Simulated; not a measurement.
Reaction (redistribution): `CO[SiH2]S[SiH2]O` + `N[CH2][GeH3]` → `CO[SiH2]CN` + `O[SiH2][S][GeH3]`

Computed with an electronic-structure code on PBE0-D4/def2-TZVP structures; ΔE is electronic, products minus reactants. CBS: MP2 limit from def2 TZ/QZ plus the TZ coupled-cluster correction, frozen cores. DFT in def2-TZVPP. B3LYP here is the variant with VWN-RPA as its local correlation; programs differ in this. For Ge outer-core shells are correlated without core-valence functions, which leaves a few kJ/mol of doubt a bond. Scalar relativity is left out up to krypton. Each species was taken in one conformer, which may not be the lowest.

Task: Is it downhill or uphill in electronic energy at CCSD(T)/CBS, and by how much? (Estimate.)

Result: Computed: Uphill: ΔE = +21.4 kJ/mol.

Task: What do these levels give: r2SCAN-D4, B3LYP-D4, ωB97X-V, ωB97M-V, r2SCAN, PBE0, CCSD/def2-TZVPP, CCSD(T)/def2-TZVPP, HF/def2-QZVPP, MP2/def2-QZVPP, HF/CBS(def2), CCSD/CBS(def2)? (Best estimate.)

Result: Computed: r2SCAN-D4 21.0, B3LYP-D4 18.2, ωB97X-V 17.9, ωB97M-V 18.7, r2SCAN 20.1, PBE0 16.0, CCSD/def2-TZVPP 17.5, CCSD(T)/def2-TZVPP 20.3, HF/def2-QZVPP 1.9, MP2/def2-QZVPP 23.4, HF/CBS(def2) 1.8, CCSD/CBS(def2) 18.6 kJ/mol.

Largest T1 diagnostic among the species: 0.012.

The D4 term adds +5.9 kJ/mol with B3LYP and +3.2 kJ/mol with PBE0; it sums over pairs of atoms, weighted by their polarisabilities, and B3LYP, whose exchange is more repulsive, gets the larger term. In def2-TZVPP, CCSD(T) changes the Hartree–Fock value by +17.6 kJ/mol (the triples alone add +2.8 kJ/mol) and MP2 changes it by +20.4 kJ/mol.

Wall-clock times of runs on species here (10 to 14 atoms): PBE0-D4/def2-TZVPP single point (4 runs), 1.2 to 4.4 s each on 2 to 4 threads, plus one NVIDIA H100 GPU for one of the runs; PBE0-D4/def2-TZVP vibrational analysis, 2 min on 2 threads. They ran on various AMD EPYC, Arm Neoverse and Intel Xeon processors. The hosts and some GPUs were shared, and the program was a development build.
